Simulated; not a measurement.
Relaxation of CH10BNOSi2 (16 atoms, charge 0, multiplicity 1), to a largest force component of 0.02 eV/Å in at most 40 steps.

All numbers below come from an electronic-structure code, RKS PBE0-D4/STO-3G.

```xyz
16
Properties=species:S:1:pos:R:3
B -1.759 -1.024 -0.063
Si 0.114 -0.747 0.044
N 0.891 -2.093 -0.824
O 0.672 -0.736 1.690
C 0.626 0.863 -0.772
Si -0.051 2.339 0.209
H -2.445 -0.154 -0.597
H -2.272 -1.932 0.366
H 1.955 -1.949 -0.635
H 0.664 -2.971 -0.284
H 0.342 -1.645 2.050
H 1.751 0.942 -0.758
H 0.188 0.932 -1.809
H 0.437 2.293 1.605
H -1.521 2.251 0.235
H 0.385 3.608 -0.414
```

Where does it end, and by what steps?

The forces met the threshold. The force dipped under the threshold on the way, but the program's further checks kept it going. Limits of this set-up: minimal basis. After 18 steps the energy has fallen by 0.422 eV; H14 moved furthest, 0.53 Å.

```tsv
step	energy less start (eV)	largest force component (eV/Å)	accepted
0	0.0000	2.255	yes
1	-0.3681	0.754	yes
2	-0.3970	0.318	yes
3	-0.4072	0.221	yes
4	-0.4129	0.149	yes
5	-0.4171	0.147	yes
6	-0.4183	0.072	yes
7	-0.4196	0.038	yes
8	-0.4200	0.026	yes
9	-0.4205	0.054	yes
10	-0.4176	0.177	no
11	-0.4210	0.035	yes
12	-0.4212	0.043	yes
13	-0.4215	0.041	yes
14	-0.4217	0.036	yes
15	-0.4217	0.054	no
16	-0.4218	0.013	yes
17	-0.4219	0.007	yes
18	-0.4219	0.009	yes
```

```xyz
16
Properties=species:S:1:pos:R:3
B -1.851 -1.212 -0.191
Si 0.045 -0.744 0.017
N 0.988 -2.029 -0.734
O 0.377 -0.534 1.696
C 0.575 0.874 -0.745
Si 0.129 2.377 0.274
H -2.659 -0.420 -0.500
H -2.239 -2.293 0.051
H 2.016 -1.887 -0.633
H 0.798 -2.968 -0.323
H 0.002 -1.370 2.138
H 1.657 0.862 -0.906
H 0.120 0.966 -1.735
H 0.932 2.442 1.471
H -1.263 2.331 0.652
H 0.350 3.583 -0.488
```

Time of the run: 68 s on 1 thread of Arm Neoverse V2, with other jobs on the host, peak memory 0.17 GiB.
